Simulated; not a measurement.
Sm3+, configuration [Xe] 4f5. Method: Dirac Kohn-Sham, BP86, spin-unpolarised, spherical densities, finite nucleus; open shells fill j = l - 1/2 first; Fermi nuclear charge, rms radius 5.0819 fm; computed with a radial shooting solver on a logarithmic mesh with Libxc functionals.

Unscreened Slater integrals over Kohn-Sham orbitals (eV). Large and small components are both included. Empty in this configuration: 4f7/2.

integral          value
F0(4f5/2,4f5/2)  28.055
F2(4f5/2,4f5/2)  13.161
F4(4f5/2,4f5/2)  8.2215
F0(4f5/2,5p3/2)  18.144
F2(4f5/2,5p3/2)  6.4011
G2(4f5/2,5p3/2)  3.4103
G4(4f5/2,5p3/2)  2.6284
F0(4f5/2,5p1/2)  18.902
G2(4f5/2,5p1/2)  3.8791
F0(4f5/2,5s1/2)  20.437
G3(4f5/2,5s1/2)  4.0518
F0(4f5/2,4f7/2)  27.901
F2(4f5/2,4f7/2)  13.083
F4(4f5/2,4f7/2)  8.1715
G2(4f5/2,4f7/2)  13.058
G4(4f5/2,4f7/2)  8.1566
G6(4f5/2,4f7/2)  5.8576
F0(5p3/2,5p3/2)  15.227
F2(5p3/2,5p3/2)  8.2467
F0(5p3/2,5p1/2)  15.603
G2(5p3/2,5p1/2)  8.3744
F0(5p3/2,5s1/2)  16.311
G1(5p3/2,5s1/2)  10.821
F0(5p3/2,4f7/2)  18.103
F2(5p3/2,4f7/2)  6.4383
G2(5p3/2,4f7/2)  3.4724
G4(5p3/2,4f7/2)  2.6689
F0(5p1/2,5p1/2)  16.019
F0(5p1/2,5s1/2)  16.807
G1(5p1/2,5s1/2)  11.542
F0(5p1/2,4f7/2)  18.857
G4(5p1/2,4f7/2)  2.9971
F0(5s1/2,5s1/2)  17.755
F0(5s1/2,4f7/2)  20.381
G3(5s1/2,4f7/2)  4.1027
F0(4f7/2,4f7/2)  27.750
F2(4f7/2,4f7/2)  13.007
F4(4f7/2,4f7/2)  8.1230
F6(4f7/2,4f7/2)  5.8329

Cost: the calculation behind this took 0.11 s of wall time on one thread (processor not recorded).
